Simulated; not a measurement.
`C[SiH](Cl)[SeH]` + H₂O → `C[SiH](O)[SeH]` + HCl at 700 K and 1 bar (formal hydrolysis of the Si–Cl bond).

Program: an electronic-structure code. Geometries: PBE0-D4/def2-TZVP. ΔE: electronic, gas phase. CBS: MP2 limit from def2 TZ/QZ plus the TZ coupled-cluster correction, frozen cores. This one scheme is used for every species. For Se outer-core shells are correlated without core-valence functions, which leaves a few kJ/mol of doubt a bond. Scalar relativity is left out up to krypton. One conformer a species, not always the lowest.

```csv
species,CCSD(T)/CBS energy (Eh),H − E (kJ/mol),S (J/(mol·K))
`C[SiH](Cl)[SeH]`,-3190.71776,219.5,463.5
H₂O,-76.37941,80.5,218.4
`C[SiH](O)[SeH]`,-2806.71510,257.1,466.2
HCl,-460.38127,38.4,211.8
```

H − E and S are ideal-gas, rigid-rotor, harmonic terms from PBE0-D4/def2-TZVP, for one conformer and one mirror image of each species. 1 Eh = 2625.50 kJ/mol, R = 8.31446 J/(mol·K).

Task: By hand: ΔE, ΔH, ΔS and ΔG.

Result: ΔE = (-2806.71510) + (-460.38127) − (-3190.71776) − (-76.37941) = 0.00080 Eh = 2.1 kJ/mol. Δ(H − E) = 257.1 + 38.4 − 219.5 − 80.5 = -4.5, so ΔH = -2.4 kJ/mol. ΔS = 466.2 + 211.8 − 463.5 − 218.4 = -3.9 J/(mol·K). ΔG = -2.4 − 700 × (-3.9)/1000 = 0.3 kJ/mol.

Task: By hand: the equilibrium constant, and the temperature at which ΔG would vanish if ΔH and ΔS stayed fixed.

Result: log₁₀ K = −ΔG/(RT ln 10) = 0.0. ΔG = 0 at ΔH/ΔS = 615 K, though so small a ΔH makes that figure unsure.

TΔS isn't small against ΔH here. The sign of ΔG lies within the doubt. A doubt of 5 kJ/mol in ΔE shifts log₁₀ K by 0.4 here. Other conformers and mirror images would add mixing entropy, several J/(mol·K) or more a flexible species. These are equilibria of isolated gas molecules and say nothing of rates. Largest T1 diagnostic: 0.010 (customary marks: 0.02 for closed shells, 0.045 for open ones).

Wall times of runs on species here (2 to 10 atoms): PBE0-D4/def2-TZVP relaxation (4 runs), 0.65 to 17 s each; PBE0-D4/def2-TZVP vibrational analysis (4 runs), 0.8 to 85 s each. They ran on 2 to 4 threads of Intel Xeon 6975P-C or Intel Xeon Platinum 8581C (where recorded). Some hosts were shared, so the times are rough. The program was a development build.
